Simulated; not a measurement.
Spin states of CH4Si ([CH][SiH3]). Each multiplicity (1, 3) was relaxed separately, from its own r2SCANh/def2-TZVP geometry; that of the singlet:

```xyz
6

C      1.2585    -0.0812    -0.2159
Si    -0.5125     0.0146     0.0617
H      2.3307    -0.0571    -0.2675
H     -0.8643    -0.5455     1.3932
H     -1.2375    -0.7573    -0.9787
H     -0.9748     1.4265     0.0072
```

Charge 0. Energies are electronic, without zero-point terms. Only these multiplicities were tried. The multiplicity alone is fixed; the spatial state is the one that the search reached.

Problem. Which multiplicity is lowest with frozen-core CCSD(T)/def2-TZVP (restricted for the singlet, unrestricted otherwise), and by how much?

Solution. Triplet < singlet. The triplet lies lowest; the singlet follows 19.5 kcal/mol above it.

| state | ΔE (kcal/mol) | <S²> of the reference | point group | bonding | Hessian |
|---|---|---|---|---|---|
| singlet | 19.5 | 0.00 | C1 | same bonds | minimum |
| triplet | 0.0 | 2.02 | Cs | same bonds | minimum |

- singlet: Bond lengths (Å): C1–Si2 1.878, C1–H3 1.108, Si2–H4 1.497, Si2–H5 1.478, Si2–H6 1.486; angles (°): Si2–C1–H3 109.8, C1–Si2–H4 94.4, C1–Si2–H5 111.9, C1–Si2–H6 120.4, H4–Si2–H5 110.0, H4–Si2–H6 109.6, H5–Si2–H6 109.3.
- triplet: Bond lengths (Å): C1–Si2 1.825, C1–H3 1.081, Si2–H4 1.484, Si2–H5 1.481, Si2–H6 1.484; angles (°): Si2–C1–H3 153.7, C1–Si2–H4 110.6, C1–Si2–H5 109.1, C1–Si2–H6 110.6, H4–Si2–H5 109.0, H4–Si2–H6 108.7, H5–Si2–H6 109.0.

singlet: The log notes that the restricted HF determinant, a minimum among restricted ones, is lowered by spin polarisation, as is common in HF with low-lying triplets, stretched bonds or diradicals.
